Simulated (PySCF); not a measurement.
Species: C7H5O2P.
InChI=1S/C7H5O2P/c1-3-7-6(4-8)9-5(2)10-7/h1,4H,2H3

Computed, not measured: PySCF 2.14.0, density-fitted response routines, TDDFT CAM-B3LYP/def2-SVPD, vertical, gas phase, core orbitals frozen in the response. Isolated species at its GFN2-xTB geometry (one conformer only). GFN2-xTB frequencies show an imaginary mode (80i cm⁻¹), so this geometry is no minimum at that level. Torsions of this conformer, `[CH:1]#[C:2][c:3]1[p:4][c:5]([CH3:6])[o:7][c:8]1[CH:9]=[O:10]`: O7–C8–C9–O10 180°.

Each state is given a Gaussian of 0.25 eV full width at half maximum, with ε(max) = 2.175×10⁸ f / Δν̃ (Δν̃ the width in cm⁻¹). The width is an assumption, not a result. The curve ends short of the highest state used, and states not computed would add to its high-energy end.

```tsv
E (eV)	ε (L mol⁻¹ cm⁻¹)
3.16	0
3.26	2
3.35	10
3.45	34
3.55	48
3.64	31
3.74	8
3.83	1
3.93	0
4.02	16
4.12	362
4.21	2871
4.31	12422
4.41	22855
4.50	21401
4.60	14795
4.69	9485
4.79	3438
4.88	700
4.98	265
5.07	2017
5.17	10514
5.26	21781
5.36	21137
```

(1) Where are the band maxima, and which computed states make them?

(2) On this curve, what absorbance would a 10⁻³ mol/L sample give at 266 nm over a 1 cm path?

(3) Does any computed singlet lie in the visible range?

(4) Coming from long wavelengths, where does ε first pass 100 L mol⁻¹ cm⁻¹?

Results:

(1) 350 nm (3.54 eV), ε about 49, made up of S1 (100%); 279 nm (4.44 eV), ε about 24000, made up of S2 (92%); 234 nm (5.31 eV), ε about 24000, made up of S5 (100%) (ε in L mol⁻¹ cm⁻¹; maxima over ε = 5, shares over 10%). The states used: S1 3.54 eV (f 0.0004); S2 4.42 eV (f 0.204); S3 4.64 eV (f 0.090); S4 4.77 eV (f 0.0001); S5 5.31 eV (f 0.222); S6 5.71 eV (f 0.159); S7 5.74 eV (f 0.0065); S8 5.96 eV (f 0.0050).

(2) 266 nm is 4.661 eV, where ε is about 11000 L mol⁻¹ cm⁻¹, so A = ε c l ≈ 11 (Beer–Lambert, with the gas-phase spectrum and the assumed width).

(3) No computed singlet lies in the visible range (380 to 750 nm); the lowest, at 350 nm, stands 0.28 eV above its violet end (3.26 eV); a Tamm–Dancoff triplet lies at 451 nm, without intensity as long as spin–orbit coupling is left out.

(4) At about 304 nm (4.08 eV), 0.54 eV above S1.

The TDDFT CAM-B3LYP/def2-SVPD run behind this (15 atoms in its input) took 84 s of wall time on one thread of Arm Neoverse V1, with a peak memory of 1.2 GiB. The host was shared, so the time is rough.
